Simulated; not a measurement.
Values are calculated unless marked as measured or tabulated.
Task: These are the eigenvalues of the occupied orbitals of an atom or ion with whole-number occupations (hartree). Level of theory: Dirac Kohn-Sham, PBEsol, spin-unpolarised, spherical densities, point nucleus (a radial shooting solver on a logarithmic mesh with Libxc functionals).

orbital  eigenvalue
1s1/2     -6253.300
2s1/2     -1244.156
2p1/2     -1203.808
2p3/2     -894.5140
3s1/2     -329.8380
3p1/2     -311.8465
3p3/2     -237.8143
3d3/2     -211.7749
3d5/2     -198.4687
4s1/2     -92.70811
4p1/2     -84.33369
4p3/2     -63.63356
4d3/2     -51.15594
4d5/2     -47.67211
4f5/2     -31.24552
4f7/2     -30.24123
5s1/2     -24.01320
5p1/2     -20.43663
5p3/2     -14.73407
5d3/2      -9.68649
5d5/2      -8.86414
6s1/2      -5.24817
6p1/2      -4.06430
5f5/2      -3.07239
6p3/2      -2.99334
5f7/2      -2.92022
6d3/2      -1.67362
6d5/2      -1.58014

Which element is it, and in what charge state? The configuration may be excited. Open shells, if any, fill j = l - 1/2 first.

Result: Z = 107, bohrium, charge +4: Bh4+ in [Hg] 5f14 6p4 6d5. The list shows which subshells hold electrons but not how many an open one holds; the 1s level, -6253.3 hartree, gives Z - s = 111.8 by -(Z - s)^2/2, which with screening and relativity narrows Z to a few neighbours, and the depths of the outer levels then fix element, charge and occupations together.

The calculation behind this needed 0.21 s of wall time on one thread (processor not recorded).
